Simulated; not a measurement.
One start relaxed at several levels (unnamed code in def2-TZVP with def2 ECPs; PBE unrestricted, r2SCAN unrestricted, B3LYP (VWN5) unrestricted, PBE0 unrestricted): NbN, multiplicity 1.

```xyz
2

Nb    -0.0071    -0.0148    -1.1571
N      0.0071     0.0148     1.1571
```
Charge 0, spin multiplicity 1.

Bonds are judged by distance (1.2 times the sum of covalent radii, 1.32 for bridging hydrogen, 1.5 where pieces are held stiffly; atoms across a flat four-ring of two O, N, S or halogen bridges, and doubly bridged s-block atoms, are not joined).

The multiplicity alone is fixed; the levels may sit in different spatial states. CCSD(T) was run as well and is left out as doubtful (T1 = 0.053).

| level | first stationary point | lowering from it (kcal/mol) | final structure | point group | N–Nb bonds (Å) | lowest mode (cm⁻¹) | rough cost (core-s, shared machine) |
|---|---|---|---|---|---|---|---|
| PBE | minimum | 0.0 | same bonds | C∞v | 1.668 | 1084 | 80 |
| r2SCAN | minimum | 0.0 | same bonds | C∞v | 1.659 | 1109 | 100 |
| B3LYP (VWN5) | minimum | 0.0 | same bonds | C∞v | 1.658 | 1108 | 90 |
| PBE0 | minimum | 0.0 | same bonds | C∞v | ___ | ___ | 80 |

### Question
Estimate the withheld PBE0 entries.

### Answer

- PBE0, N–Nb bonds (Å): 1.644
- PBE0, lowest mode (cm⁻¹): 1139

Spin–orbit coupling is left out, which matters for heavy atoms.
PBE: At this level the state lies 5.75 kcal/mol above the end found at multiplicity 3.
PBE, B3LYP (VWN5): With <S²> = 0.99, this M_S = 0 solution mixes singlet and triplet and is not a pure singlet.
r2SCAN: At this level the state lies 7.78 kcal/mol above the end found at multiplicity 3.
r2SCAN, PBE0: With <S²> = 1.00, this M_S = 0 solution mixes singlet and triplet and is not a pure singlet.
B3LYP (VWN5): At this level the state lies 6.53 kcal/mol above the end found at multiplicity 3.
PBE0: At this level the state lies 8.70 kcal/mol above the end found at multiplicity 3.
